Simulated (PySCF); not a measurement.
Isomers of C8H10, mass 106.078 u with the commonest isotopes. Computed with PBE0/def2-SVPD in PySCF (dipole) on a GFN2-xTB geometry, gas phase. One conformer each, none proved a minimum here; rigid rotors.

Question: Order these by radius of gyration √(Σ m r²/M), smallest first.
A. `[CH2:1]=[CH:2][CH2:3][C:4]1=[CH:5][CH2:6][CH:7]=[CH:8]1` with C1–C2–C3–C4 121°, C2–C3–C4–C5 111°
B. `[CH2:1]=[CH:2][C:3]#[C:4][CH:5]1[CH2:6][CH2:7][CH2:8]1` with C4–C5–C6–C7 -131°, C5–C6–C7–C8 12°, C6–C7–C8–C5 -12°, C4–C5–C8–C7 131°
C. 1-methylspiro(2.4)hepta-4,6-diene, `C1C2(C=CC=1)C[C@@H]2C`

Answer: C (1.901 Å), A (2.143 Å), B (2.474 Å).

Question: Order these by out-of-plane moment Σ m c² = (Ia + Ib − Ic)/2, smallest first.
A. 1-methylspiro(2.4)hepta-4,6-diene (`C[C@H]1CC12C=CC=C2`)
B. `[CH2:1]=[CH:2][CH2:3][C:4]1=[CH:5][CH2:6][CH:7]=[CH:8]1` with C1–C2–C3–C4 121°, C2–C3–C4–C5 111°
C. `[CH2:1]=[CH:2][C:3]#[C:4][CH:5]1[CH2:6][CH2:7][CH2:8]1` with C4–C5–C6–C7 -131°, C5–C6–C7–C8 12°, C6–C7–C8–C5 -12°, C4–C5–C8–C7 131°

Answer: B (19.86 u·Å²), C (22.25 u·Å²), A (35.98 u·Å²).

Question: Order these by rotational constant A, smallest first.
A. 1-methylspiro(2.4)hepta-4,6-diene (`C[C@H]1CC12C=CC=C2`)
B. `[CH2:1]=[CH:2][C:3]#[C:4][CH:5]1[CH2:6][CH2:7][CH2:8]1` with C4–C5–C6–C7 -131°, C5–C6–C7–C8 12°, C6–C7–C8–C5 -12°, C4–C5–C8–C7 131°
C. `[CH2:1]=[CH:2][CH2:3][C:4]1=[CH:5][CH2:6][CH:7]=[CH:8]1` with C1–C2–C3–C4 121°, C2–C3–C4–C5 111°

Answer: A (4357 MHz), C (5353 MHz), B (6700 MHz).

```
            SMILES  point group  Ia (u·Å²)  Ib (u·Å²)  Ic (u·Å²)      κ  μa (D)  μb (D)  μc (D)
      C=CC#CC1CCC1           C1      75.43     596.13     627.06  -0.99    0.78    0.07    0.05
C[C@H]1CC12C=CC=C2           C1     115.98     303.29     347.32  -0.85    1.26    0.25    0.02
     C=CCC1=CCC=C1           C1      94.42     412.54     467.24  -0.93    0.46    0.25    0.06
```

Timing: 3 timed runs behind this (TDDFT PBE0/def2-SVPD; inputs of 18 atoms) took 47 s to 3.4 min of wall time each, on one thread of Intel Xeon at 2.5 GHz (where recorded). Some hosts were shared, so the times are rough.
